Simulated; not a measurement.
The numbers below are computed, except where a source is named.
Ionisation ladder of silver, from Ag10+ to Ag17+. Each ion is in the ground configuration listed by NIST, and IE = E(next ion) - E(this ion). Level of theory: Dirac Kohn-Sham, PBE, spin-unpolarised, spherical densities, finite nucleus; open shells are shared between the two j in proportion to 2j + 1; Fermi nuclear charge, rms radius 4.5454 fm (a radial shooting solver on a logarithmic mesh with Libxc functionals).

species      configuration  E (hartree)  IE, Delta-SCF (eV)  -e(HOMO) (eV)   HOMO  IE, NIST (eV)       kind  error (eV)
Ag10+             [Kr] 4d1  -5287.21689              188.55         176.98  4d5/2            188     theory        +0.5
Ag11+                 [Kr]  -5280.28795              273.83         259.19  4p3/2          271.5  semi-emp.        +2.4
Ag12+    [Ar] 3d10 4s2 4p5  -5270.22505              299.04         284.09  4p3/2            294     theory        +5.0
Ag13+    [Ar] 3d10 4s2 4p4  -5259.23535              324.71         309.45  4p3/2            321     theory        +3.7
Ag14+    [Ar] 3d10 4s2 4p3  -5247.30247              350.78         335.24  4p3/2            347     theory        +3.8
Ag15+    [Ar] 3d10 4s2 4p2  -5234.41164              377.20         361.40  4p3/2            381     theory        -3.8
Ag16+    [Ar] 3d10 4s2 4p1  -5220.54994              403.91         387.88  4p3/2          408.4  semi-emp.        -4.5
Ag17+        [Ar] 3d10 4s2  -5205.70634              474.84         460.77  4s1/2            469     theory        +5.8

Reference values: NIST Atomic Spectra Database (exp. = measured, semi-emp. = semi-empirical, theory = theoretical value adopted there). The ionisation energy per charge of the ion left behind rises most, in proportion, at Ag11+ ([Kr]), from 17.141 to 22.819 eV. Spin polarisation and multiplet splitting are left out, so open shells lie too high by an amount that depends on their filling. Sharing an open shell by 2j + 1 raises it above the true ground level by a part of the spin-orbit splitting, which enters the differences from NIST.

Beside tabulated values, note that spin-unpolarised runs miss the spin-polarisation part of the exchange energy of open shells.

Timing: 9 timed runs behind this took 0.11 to 5.5 s of wall time each (median 0.13 s), on one thread (processor not recorded).
